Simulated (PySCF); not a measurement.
Job file and geometry (Å, from GFN2-xTB) of an NMR shielding run on `C[C@H](F)C[SiH2][SiH2][SiH2]F`, C₃H₁₂F₂Si₃, GIAO PBE0/pcSseg-1 NMR shielding, non-relativistic, gas phase (PySCF); density fitting, a coarse starting grid and PySCF grid level 2 are the driver's defaults:

```
$ OMP_NUM_THREADS=1 python probes_run.py task.json out

{"job": {"kind": "nmr", "xc": "PBE0", "basis": "pcSseg-1"}, "charge": 0, "multiplicity": 1}
C     -2.494816     1.054762    -0.091851
C     -1.630028    -0.194935    -0.100584
F     -0.821949    -0.166520     1.039864
C     -0.746301    -0.314604    -1.327510
Si     0.602977    -1.656758    -1.120501
Si     2.108262    -0.982392     0.515728
Si     2.172142     1.284699     0.964862
F      1.695962     2.034530    -0.396371
H     -1.862133     1.938173    -0.145081
H     -3.163821     1.044315    -0.947558
H     -3.085658     1.101319     0.820183
H     -2.245530    -1.096095     0.018511
H     -0.274137     0.649973    -1.519230
H     -1.386921    -0.530026    -2.181313
H     -0.111611    -2.916025    -0.849519
H      1.185525    -1.818982    -2.462371
H      1.871582    -1.694919     1.781112
H      3.455986    -1.439363     0.114883
H      1.242378     1.817643     1.952955
H      3.482941     1.895883     1.184455
```

**Question.** Write the output of this run.

**Answer.** 
```
coarse grid: 17744 points
cycle   1  E = -1188.8377020213  dE =  3.849e-01  |g| = 7.377e-01  |ddm| = 3.828e+00
cycle   2  E = -1188.7497900720  dE =  8.791e-02  |g| = 1.079e+00  |ddm| = 1.363e+00
cycle   3  E = -1188.9333070267  dE = -1.835e-01  |g| = 8.508e-02  |ddm| = 8.595e-01
cycle   4  E = -1188.9344801910  dE = -1.173e-03  |g| = 3.384e-02  |ddm| = 8.714e-02
cycle   5  E = -1188.9347208242  dE = -2.406e-04  |g| = 5.323e-03  |ddm| = 2.997e-02
cycle   6  E = -1188.9347265162  dE = -5.692e-06  |g| = 1.961e-03  |ddm| = 7.750e-03
final grid: 157080 points
cycle   7  E = -1188.9924922436  dE = -4.313e-05  |g| = 7.753e-03  |ddm| = 2.565e-02
cycle   8  E = -1188.9924829592  dE =  9.284e-06  |g| = 1.005e-02  |ddm| = 1.558e-02
cycle   9  E = -1188.9925070851  dE = -2.413e-05  |g| = 9.437e-04  |ddm| = 8.559e-03
cycle  10  E = -1188.9925072027  dE = -1.176e-07  |g| = 3.253e-04  |ddm| = 8.839e-04
cycle  11  E = -1188.9925072190  dE = -1.630e-08  |g| = 5.224e-05  |ddm| = 2.661e-04
cycle  12  E = -1188.9925072195  dE = -5.109e-10  |g| = 2.002e-05  |ddm| = 6.926e-05
converged SCF energy = -1188.9925072195

GIAO shielding tensors (ppm)
atom      isotropic    diamagn.    paramagn.     s11        s22        s33       span
  0 C      159.914     248.170     -88.256    144.135    149.082    186.526     42.391
  1 C       91.214     241.728    -150.514     50.444     77.341    145.856     95.412
  2 F      360.797     480.312    -119.514    343.423    353.550    385.420     41.997
  3 C      163.966     256.662     -92.696    147.714    159.307    184.876     37.162
  4 Si     424.130     881.037    -456.907    404.491    411.131    456.767     52.275
  5 Si     475.897     881.492    -405.595    451.647    483.945    492.098     40.452
  6 Si     328.731     878.073    -549.342    241.385    317.145    427.663    186.278
  7 F      430.649     474.885     -44.236    370.623    458.317    463.007     92.384
  8 H       30.083      31.015      -0.931     26.351     29.911     33.989      7.638
  9 H       30.590      28.791       1.799     26.444     28.351     36.975     10.531
 10 H       29.846      28.836       1.010     25.757     27.138     36.643     10.886
 11 H       26.772      31.136      -4.365     24.796     25.192     30.327      5.532
 12 H       30.095      34.511      -4.416     27.205     29.319     33.761      6.556
 13 H       30.717      31.954      -1.237     25.531     29.303     37.318     11.786
 14 H       27.538      29.660      -2.122     24.037     25.339     33.238      9.201
 15 H       27.576      29.382      -1.806     23.992     25.253     33.483      9.492
 16 H       28.461      29.951      -1.490     25.237     26.070     34.076      8.839
 17 H       28.282      28.970      -0.688     24.309     25.504     35.032     10.723
 18 H       26.016      29.867      -3.851     23.953     24.213     29.881      5.927
 19 H       25.854      27.529      -1.675     22.194     24.407     30.961      8.766
```

**Question.** Turn these shieldings into chemical shifts. References, each an isolated molecule treated in the same way: $^{13}$C (186.93 ppm) and $^{29}$Si (349.16 ppm) and $^{1}$H (31.72 ppm) vs TMS; CFCl3 for $^{19}$F (170.95 ppm).

**Answer.** Averaging equivalent atoms: C 1: 95.7; C 0: 27.0; C 3: 23.0; F 2: -189.9; F 7: -259.7; Si 6: 20.4; Si 4: -75.0; Si 5: -126.7; H 19: 5.86; H 18: 5.70; H 11: 4.95; H 14: 4.18; H 15: 4.14; H 17: 3.44; H 16: 3.26; H 12: 1.62; H 8/9/10: 1.54; H 13: 1.00 ppm. Unscaled 19F shifts against computed CFCl3 carry errors that often reach 10 to 50 ppm.

Size and cost of the density-fitted run: 217 basis functions, 69 s wall time on 1 thread of an Arm Neoverse N1, shared host; peak memory 0.96 GiB.
